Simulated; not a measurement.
Consider the formal exchange of groups at a Ge–H bond: `[GeH3][SbH2]` + `C#CCCS` → `C#[C][GeH2][SbH2]` + `CCS`.

Program: an electronic-structure code. Geometries: PBE0-D4/def2-TZVP. ΔE: electronic, gas phase. CCSD(T)/CBS is the MP2 limit (def2-TZVPP, def2-QZVPP) plus CCSD(T) − MP2 in def2-TZVPP, frozen cores. Functionals use def2-TZVPP. def2 core potentials past Kr. For Ge, Sb outer-core shells are correlated without core-valence functions, which leaves a few kJ/mol of doubt a bond. Scalar relativity is left out up to krypton. One conformer a species, not always the lowest.

```
        level  ΔE (kJ/mol)
         BLYP        -35.6
       r2SCAN        -32.9
        BHLYP        -34.5
HF/def2-QZVPP        -38.5
```

**Question.** What does CCSD(T)/CBS give? (Best estimate.)

**Answer.** Computed: -38.9 kJ/mol. The listed levels differ from it by 3.3, 6.0, 4.4, 0.4 kJ/mol.

Largest T1 diagnostic among the species: 0.013.

At CCSD(T), def2-SVP lies +11.7 kJ/mol from the extrapolated value and def2-TZVPP −1.8 kJ/mol. Leaving LDA and LC-ωPBE aside and taking each functional with its dispersion term where it has one, the values, not all of them listed here, spread over 9.3 kJ/mol, from B2PLYP to PBE-D4. LDA lies +14.3 kJ/mol from PBE without D4.

CCSD(T)/CBS has its own doubt, a few kJ/mol and more with outer-core shells, so smaller differences from it don't rank the levels.

Wall times of runs on species here (7 to 11 atoms): LC-wPBE/def2-TZVPP single point (4 runs), 1.5 to 2.4 s each; PBE0-D4/def2-TZVP vibrational analysis (4 runs), 50 s to 2.4 min each. They ran on 2 to 4 threads of various AMD EPYC, Arm Neoverse and Intel Xeon processors (where recorded). Some hosts were shared, and the program was a development build.
